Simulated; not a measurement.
Input (r2SCANh/def2-TZVP):

Input:
```yaml
crystal:
  periodic: [false, false, false]
  atoms:
    - {symbol: Lu, position_ang: [0.21004410, -0.00369747, 0.26207633]}
    - {symbol: Cl, position_ang: [1.22691903, 0.36887417, -1.87704844]}
    - {symbol: Cl, position_ang: [-2.10416203, -0.35343178, 0.78249436]}
basis:
  gaussian:
    orbitals: def2-TZVP
hamiltonian:
  xc: {name: r2SCANh}
magnetization: {spin_polarized: true, initial_magnetization: 1}
output: {forces: true}
```

Output:

```
Functional definition: r2SCANh
integrals: 0.14 GiB planned
1318 factors; their error is unknown
mean field: 1.58 GiB planned
mean field evaluation 1: about -58667.7234 eV, gradient 3.4e1 eV
mean field evaluation 2: about -58659.6067 eV, gradient 9.1e1 eV
mean field evaluation 4: about -58670.0578 eV, gradient 2.1e0 eV
mean field evaluation 8: about -58670.0679 eV, gradient 8.4e-2 eV
mean field evaluation 16: about -58670.1398 eV, gradient 1.9e-3 eV
mean field -58670.13980251 eV, -2156.0878696930 hartree, gradient 1.9e-5 eV, S^2 0.751118; 2 other end points of the search recorded, 0 dependent functions left out
the calculation of the forces begins
reference -58670.13982323 eV, -2156.0878704545 hartree; 39, 38 occupied and 131, 132 virtual orbitals, 1318 factors
Total energy: -58670.13982323 eV, -2156.0878704545 hartree
Atom 0 at     0.210044    -0.003697     0.262076 Å, force    -0.156501     0.002755    -0.195270 eV/Å
Atom 1 at     1.226919     0.368874    -1.877048 Å, force    -0.152139    -0.051335     0.281579 eV/Å
Atom 2 at    -2.104162    -0.353432     0.782494 Å, force     0.308640     0.048580    -0.086309 eV/Å
Dipole moment:     0.361627    -0.006366     0.451209 e Å
```

The spin state was set by rule; other spins were not relaxed.
